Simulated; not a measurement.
Results of a calculation; reference values are marked as such.
All-electron atom: the californium ion Cf2+ in [Rn] 5f10. Code: a radial shooting solver on a logarithmic mesh with Libxc functionals. Model: scalar-relativistic Kohn-Sham, SCAN, spin-polarised, spherical densities, finite nucleus; open shells are filled with parallel spins first (spin-orbit coupling, left out, can overturn this in heavy ions); meta-GGA in the generalised Kohn-Sham scheme; Fermi nuclear charge, rms radius 5.84 fm (estimated from 0.836 A^(1/3) + 0.57 fm).

Radial electron density D(r) = 4 pi r^2 rho(r):

r (bohr),D(r) (e/bohr),spin D(r)
0.001233,39.73,-0.000207
0.001658,55.30,-0.000282
0.002211,74.10,-0.000368
0.002973,96.24,-0.000463
0.003998,118.6,-0.000552
0.005375,136.6,-0.000627
0.007168,144.6,-0.000714
0.009638,140.5,-0.000932
0.01296,129.3,-0.00153
0.01728,127.3,-0.00270
0.02324,149.3,-0.00425
0.03124,185.1,-0.00463
0.04167,194.8,-0.00144
0.05602,167.0,0.00986
0.07531,158.9,0.0520
0.1013,189.1,0.208
0.1351,169.2,0.570
0.1816,122.3,1.01
0.2441,139.1,0.955
0.3256,118.7,0.226
0.4378,59.94,0.162
0.5886,48.48,2.07
0.785,38.64,4.00
1.055,22.33,3.58
1.419,13.16,2.03
1.908,5.985,0.734
2.544,1.641,0.171
3.421,0.2197,0.0223
4.599,0.01436,0.00143

D(r) has 4 maxima, at r = 0.00752, 0.0385, 0.109, 0.264 bohr, and minima at 0.0156, 0.0679, 0.191 bohr, inside which lie 1.82, 10.71, 30.30 electrons.

Cost: the calculation behind this took 0.49 s of wall time on one thread (processor not recorded).
